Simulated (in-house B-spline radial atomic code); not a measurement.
Inner levels of moscovium as electrons are removed. A shift is the extra binding of the orbital against the neutral atom ([Rn] 5f14 6d10 7s2 7p3). The density at the nucleus is averaged over the nuclear charge. Computed with a radial B-spline atomic code at the basis-set limit: Dirac-Hartree-Fock, average of the configuration, finite nuclei.

For ions that NIST doesn't list, the configuration is carried over from the isoelectronic series.

```
  ion      configuration  shift of 3p3/2 (eV)  shift of 3p1/2 (eV)  shift of 3s1/2 (eV)  radius of 3p3/2 (bohr)  radius of 3p1/2 (bohr)  radius of 3s1/2 (bohr)  Σ<r²> (bohr²)  change of density at nucleus (bohr⁻³)
Mc81+  [Ar] 3d10 4s2 4p4               5511.5              5635.72              5604.54                 0.11542                 0.09232                 0.10021        0.55147                               -62967.1
Mc82+  [Ar] 3d10 4s2 4p3              5642.93               5772.8               5740.4                 0.11529                0.092259                 0.10015         0.4951                               -76008.4
Mc83+  [Ar] 3d10 4s2 4p2              5775.05              5910.63              5876.99                 0.11517                0.092196                 0.10009        0.43943                               -89273.4
Mc84+  [Ar] 3d10 4s2 4p1              5907.86              6049.22              6014.31                 0.11504                0.092133                 0.10002        0.38444                                -102763
Mc85+      [Ar] 3d10 4s2                    ?                    ?                    ?                       ?                       ?                       ?              ?                                      ?
Mc86+      [Ar] 3d10 4s1              6182.64              6337.01              6294.06                 0.11476                0.091993                0.099962        0.28396                                -383681
Mc87+          [Ar] 3d10              6324.59              6486.19              6436.42                 0.11459                0.091916                0.099904        0.23831                                -654617
Mc88+           [Ar] 3d9              6532.37              6715.78              6660.49                 0.11417                0.091651                0.099648        0.22467                                -639348
Mc89+           [Ar] 3d8              6741.49              6946.88              6885.94                 0.11375                0.091387                0.099391        0.21129                                -623875
Mc90+           [Ar] 3d7              6951.95              7179.48              7112.77                 0.11333                0.091123                0.099135        0.19816                                -608201
Mc91+           [Ar] 3d6                    ?                    ?                    ?                       ?                       ?                       ?              ?                                      ?
Mc92+           [Ar] 3d5                    ?                    ?                    ?                       ?                       ?                       ?              ?                                      ?
Mc93+           [Ar] 3d4              7591.41              7886.33              7801.47                 0.11209                0.090331                0.098366         0.1602                                -559964
```

Task: Fill in the row of Mc85+.

Result: shift of 3p3/2 (eV): 6041.35; shift of 3p1/2 (eV): 6188.56; shift of 3s1/2 (eV): 6152.37; radius of 3p3/2 (bohr): 0.11492; radius of 3p1/2 (bohr): 0.09207; radius of 3s1/2 (bohr): 0.099955; Σ<r²> (bohr²): 0.33012; change of density at nucleus (bohr⁻³): -116481.

Task: Fill in the row of Mc91+.

Result: shift of 3p3/2 (eV): 7163.76; shift of 3p1/2 (eV): 7413.59; shift of 3s1/2 (eV): 7340.97; radius of 3p3/2 (bohr): 0.11292; radius of 3p1/2 (bohr): 0.090858; radius of 3s1/2 (bohr): 0.098879; Σ<r²> (bohr²): 0.18527; change of density at nucleus (bohr⁻³): -592326.

Task: Fill in the row of Mc92+.

Result: shift of 3p3/2 (eV): 7376.91; shift of 3p1/2 (eV): 7649.21; shift of 3s1/2 (eV): 7570.53; radius of 3p3/2 (bohr): 0.11251; radius of 3p1/2 (bohr): 0.090594; radius of 3s1/2 (bohr): 0.098622; Σ<r²> (bohr²): 0.17262; change of density at nucleus (bohr⁻³): -576247.

Time and hardware: 14 timed runs behind this took 0.32 to 2.9 s of wall time each (median 0.51 s), on one thread (processor not recorded).
